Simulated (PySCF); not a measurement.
C₅H₆Se, SMILES C=CC1=C[Se]C1. Heavy atoms are numbered as in [CH2:1]=[CH:2][C:3]1=[CH:4][Se:5][CH2:6]1. Hydrogens are named by the atom that carries them.

Geometry optimised at B3LYP-D3(BJ)/def2-SVP. The structure was generated by enumeration, and PubChem lists no compound with its InChIKey, so it may never have been made. One conformer was computed; it need not be the lowest.

All values below come from PBE/def2-TZVP run with PySCF.

ESP charges are fitted to the potential on shells at 1.4 to 2.0 van der Waals radii. Atomic charges (e), one atom of each kind:

| atom | Mulliken | meta-Löwdin | ESP fit |
|---|---|---|---|
| C1 (CH2) | -0.27 | -0.28 | -0.45 |
| C2 (CH) | -0.13 | -0.11 | -0.04 |
| C3 | 0.06 | -0.01 | 0.04 |
| C4 (CH) | -0.19 | -0.23 | -0.27 |
| Se5 | 0.04 | 0.14 | -0.03 |
| C6 (CH2) | -0.23 | -0.27 | -0.28 |
| H on C1 | 0.11 | 0.12 | 0.18 |
| H on C2 | 0.10 | 0.12 | 0.12 |
| H on C4 | 0.13 | 0.13 | 0.22 |
| H on C6 | 0.13 | 0.14 | 0.17 |

### Question
Give the Mayer and Wiberg (Löwdin basis) orders of the bonds. (Estimate from the structure and the level; the computed values follow.)

### Answer

```
bond    Mayer  Wiberg
------  -----  ------
C1–C2    1.83    2.06
C2–C3    1.08    1.31
C3–C4    1.71    1.81
C4–Se5   1.10    1.43
C3–C6    1.02    1.17
Se5–C6   1.00    1.25
```
